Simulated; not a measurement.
The numbers below are computed, except where a source is named.
Species: At24+. Configuration: [Kr] 4d10 4f14 5s1 (the NIST ground configuration).

Level of theory: non-relativistic Kohn-Sham, LDA (Slater exchange, Perdew-Wang correlation), spin-unpolarised, spherical densities, point nucleus; relativity is left out, which matters for an element this heavy (a radial shooting solver on a logarithmic mesh with Libxc functionals).

Energy parts (eV):
total: -572274.48
kinetic: 572125.73
electron-nucleus: -1322822.39
Hartree: 187998.93
exchange-correlation: -9576.76

Orbitals (lengths in bohr, moments of r in powers of bohr; <r^-3> diverges for s and p1/2; r(90%) holds 90 % of the orbital's charge):
orbital	occ.	eigenvalue (eV)	<r>	<1/r>	<r^-3>	r(90%)
1s	2	-85720.99	0.01781	84.40	-	0.0316
2s	2	-15081.23	0.07475	19.95	-	0.114
2p	6	-14572.60	0.06308	19.99	21960	0.102
3s	2	-4105.493	0.1873	7.794	-	0.273
3p	6	-3860.513	0.1779	7.758	4884	0.265
3d	10	-3402.220	0.1547	7.702	880.7	0.238
4s	2	-1388.127	0.4031	3.494	-	0.574
4p	6	-1278.278	0.4037	3.418	1230	0.581
4d	10	-1074.391	0.4023	3.265	201.6	0.593
4f	14	-795.1286	0.3932	3.015	49.51	0.608
5s	1	-660.2597	0.7768	1.764	-	1.08

The highest occupied level is 5s at -660.26 eV. The density falls to 0.001 e/bohr^3 at r = 1.51 bohr. The electron density at the nucleus is 4.412e+05 e/bohr^3. Summed over all electrons, <r^2> = 7.142 bohr^2, which gives a Langevin (diamagnetic) susceptibility term of -5.66 x 10^-6 cm^3/mol.

The run behind this took 0.11 s of wall time on one thread (processor not recorded).
